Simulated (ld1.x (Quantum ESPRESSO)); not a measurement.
## Debugging a pseudopotential input (protactinium (Pa), ld1.x (Quantum ESPRESSO) 7.5)

Command:

```bash
ld1.x < Pa.in > Pa.out
```

Input:

```
&input
   title='Pa', zed=91., rel=1, dft='WC', iswitch=3,
   config='[Rn] 5f2 6d1 7s2 7p0',
   nld=4, rlderiv=5.15, eminld=-5.0, emaxld=5.0, deld=0.02
 /
 &inputp
   pseudotype=3, lpaw=.true., tm=.true., lloc=-2, rcloc=4.00,
   nlcc=.false.,
   which_augfun='BESSEL', rmatch_augfun=1.80,
   file_pseudopw='Pa.UPF', file_wfcaegen='ae.wfc', file_wfcncgen='nc.wfc', file_beta='beta', file_chi='chi', file_wfcusgen='us.wfc'
 /
8
6S  1  0   2.00   0.30  2.25  2.50  0.0
7S  2  0   2.00   0.00  2.25  2.50  0.0
6P  2  1   6.00   0.00  3.10  3.75  0.0
7P  3  1   0.00   0.00  3.10  3.75  0.0
6D  3  2   1.00   0.00  3.85  4.75  0.0
6D  3  2   0.00   0.35  3.85  4.75  0.0
5F  4  3   2.00   0.00  1.60  1.95  0.0
5F  4  3   0.00   0.20  1.60  1.95  0.0
 &test
   configts(1)='5f2 6s2 6p6 6d1 7s2 7p0'
 /
```

Output:

```
Program LD1 v.7.5

 %%%%%%%%%%%%%%%%%%%%%%%%%%%%%%%%%%%%%%%%%%%%%%%%%%%%%%%%%%%%%%%%%%%%%%%%%%%%%%
     Error in routine ld1_readin (1):
     unbound states must be empty
 %%%%%%%%%%%%%%%%%%%%%%%%%%%%%%%%%%%%%%%%%%%%%%%%%%%%%%%%%%%%%%%%%%%%%%%%%%%%%%

     stopping ...
```

Problem. This input was made by a single change from one that runs to its end. What was changed?

Solution. The change: an energy typed for the occupied state 6S. The program refuses the input: "ld1_readin: unbound states must be empty".
